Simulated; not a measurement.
The thorium ion Th+, configuration [Rn] 5f0.5 6d1.5 7s1 (fractional occupations, a model configuration). Method: scalar-relativistic Kohn-Sham, PBEsol, spin-polarised, spherical densities, finite nucleus; open shells are filled with parallel spins first (spin-orbit coupling, left out, can overturn this in heavy ions); Fermi nuclear charge, rms radius 5.7848 fm; computed with a radial shooting solver on a logarithmic mesh with Libxc functionals.

Unscreened Slater integrals over Kohn-Sham orbitals (hartree). They are taken over the spin-up orbitals.

integral      value
F0(5f,5f)   0.55598
F2(5f,5f)   0.26756
F4(5f,5f)   0.17121
F6(5f,5f)   0.12439
F0(5f,6d)   0.36412
F2(5f,6d)   0.13435
F4(5f,6d)  0.075887
G1(5f,6d)   0.10159
G3(5f,6d)  0.070742
G5(5f,6d)  0.051845
F0(5f,7s)   0.29348
G3(5f,7s)  0.028719
F0(5f,6p)   0.50178
F2(5f,6p)   0.23773
G2(5f,6p)   0.18273
G4(5f,6p)   0.13028
F0(6d,6d)   0.30291
F2(6d,6d)   0.16040
F4(6d,6d)   0.10656
F0(6d,7s)   0.26165
G2(6d,7s)   0.10211
F0(6d,6p)   0.35714
F2(6d,6p)   0.16427
G1(6d,6p)   0.17254
G3(6d,6p)   0.10820
F0(7s,7s)   0.23865
F0(7s,6p)   0.28880
G1(7s,6p)  0.030956
F0(6p,6p)   0.47387
F2(6p,6p)   0.25887

Derived for the open shells (J is the average intra-shell exchange parameter used in DFT+U). 5f: F4/F2 = 0.640, F6/F2 = 0.465, J = (286 F2 + 195 F4 + 250 F6)/6435 = 0.02191 hartree. 6d: Racah B = F2/49 - 5 F4/441 = 0.002065 hartree, C = 35 F4/441 = 0.008457 hartree, C/B = 4.10, F4/F2 = 0.664, J = (F2 + F4)/14 = 0.01907 hartree.

Timing: the run behind this took 0.27 s on one thread (processor not recorded).
